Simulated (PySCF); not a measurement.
# How does the HOMO energy change from PBE0/pcSseg-2 to KT3/pcSseg-2?

All runs: PySCF with density fitting, gas phase, non-relativistic, closed shells, each molecule at its own PBE0-D3(BJ)/def2-TZVP geometry. Shieldings use GIAOs. PBE0: 25 % exact exchange; KT3: no exact exchange.

HOMO energy (eV):

```
     molecule  PBE0/pcSseg-2  KT3/pcSseg-2
  FCOc1ccccc1          -6.90         -5.87
   O=Cc1ccoc1          -7.30             ?
     Fc1ccsc1          -7.01         -5.92
     FC(Cl)Cl          -9.21         -7.90
     Fc1cccs1          -6.84         -5.74
   C=C(Cl)C#N          -8.34         -7.21
        CCCCl          -8.33         -7.06
OCc1ccc(F)cc1          -7.13         -6.06
COc1ccc(F)cc1          -6.43         -5.39
```

Problem. What should KT3/pcSseg-2 give for `O=Cc1ccoc1`?

Solution. The functional change moves the other 8 molecules by +1.13 eV on average (standard deviation 0.10), which puts `O=Cc1ccoc1` at -7.30 + 1.13 = -6.17 eV. A straight line through the pairs, y = 0.903x + 0.40, gives -6.19 eV. The run gave -6.11 eV: the mean change misses by 0.06, the line by 0.08 eV.

Problem. Which of the two rules would one have trusted beforehand?

Solution. Leaving out each listed molecule in turn and predicting it from the rest, the mean change misses by 0.091 eV on average and the line by 0.047; so the fitted line, and for `O=Cc1ccoc1` it wasn't the closer one.

Problem. Is the change the same for all, and does it alter the order of the molecules?

Solution. Among the 8 molecules with both values given it runs from +1.03 eV for `FCOc1ccccc1` to +1.31 eV for `FC(Cl)Cl`; `O=Cc1ccoc1` moves by +1.19 eV, inside this range. The change is of one sign for all of them. No pair among the 8 changes order.

The figures describe these molecules alone; neither level is taken as the truth.

Wall-clock times with 5 to 16 atoms in the input: PBE0/pcSseg-2 NMR shielding (9 runs), 9.8 s to 2.7 min each; KT3/pcSseg-2 NMR shielding (9 runs), 11 s to 3 min each. They ran on 1 to 2 threads of various AMD EPYC, Arm Neoverse and Intel Xeon processors. This isn't a like-for-like benchmark. The hosts were shared with other jobs, which can slow a run.
